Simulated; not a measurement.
Values are calculated unless marked as measured or tabulated.
Question: Spin polarisation of the 4d4 shell in Nb. Start: [Kr] 4d(up 2, down 2) 5s(up 0.5, down 0.5); electrons of 4d are moved from spin down to spin up, other shells keep equal spins. Level of theory: scalar-relativistic Kohn-Sham, r2SCAN, spin-polarised, spherical densities, finite nucleus; meta-GGA in the generalised Kohn-Sham scheme; Fermi nuclear charge, rms radius of each element as measured or else 0.836 A^(1/3) + 0.57 fm (a radial shooting solver on a logarithmic mesh with Libxc functionals). Estimate the energy gained and the exchange splitting at a moment of 4 Bohr magnetons.

Answer: At moment 4 the spin-polarisation energy is -3.110 eV and the 4d exchange splitting 3.217 eV, that is 0.804 eV per Bohr magneton; E = -I m^2/4 would give I = 0.778 eV.

Of two timed runs behind this, the shorter took 0.15 s of wall time and the longer 0.16 s, on one thread (processor not recorded).
